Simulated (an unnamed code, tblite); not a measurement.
Cost and result up the ladder for the cluster Ge4O9H2 (the lowest singlet isomer of a short search) (15 atoms). Charge 0, multiplicity 1. Geometry: PBE-D4/def2-SVP.

```
atom    x (Å)    y (Å)    z (Å)
 Ge1   0.0969  -0.9621  -0.2040
 Ge2  -0.7623   0.9206   1.2711
 Ge3   0.2513  -0.5373  -3.3049
 Ge4   1.1100  -1.0757   2.6983
  O5   0.1994  -1.1885  -4.8113
  O6   1.0748  -1.7953   1.0403
  O7   1.9477  -1.6972   3.9661
  O8   0.2346  -1.6123  -1.8199
  O9   0.1025   0.4170   2.7547
 O10   0.3061   1.1303  -2.7558
 O11  -1.6925   2.3669   1.5876
 O12   0.5091   0.8426  -0.0659
 O13  -1.5185  -0.5908   0.5651
 H14   0.4271   1.2001  -1.7614
 H15  -2.2864   2.5818   0.8401
```

The unnamed code on 4 threads of Intel Xeon on a shared host; xTB runs through tblite. Times are rough, summed over both states, and most runs start from the orbitals of an earlier one. PBE0-D4/def2-SVP serves as the yardstick here, not as an exact answer. The other state is a doublet.

The xTB rows come from tblite. HOMO above LUMO, or a gap near zero within one spin, warns that the state may not be the lowest or that an electron is smeared out. The structure comes from a short search, and lower isomers may exist.

Raw xTB energies of ions are shifted by several eV.

| level | functions | wall time | vertical IE (eV) | difference from PBE0-D4/def2-SVP (eV) | remarks |
| --- | --- | --- | --- | --- | --- |
| GFN2-xTB | 74 | – | 16.40 | 6.21 | – |
| GFN1-xTB | 76 | – | 15.99 | 5.81 | – |
| PBE-D4/def2-SVP | 264 | 43 s | 9.54 | -0.64 | gap within one spin near zero (+1 doublet) |
| PBE0-D4/def2-SVP | 264 | 2.3 min | 10.19 | 0.00 | – |
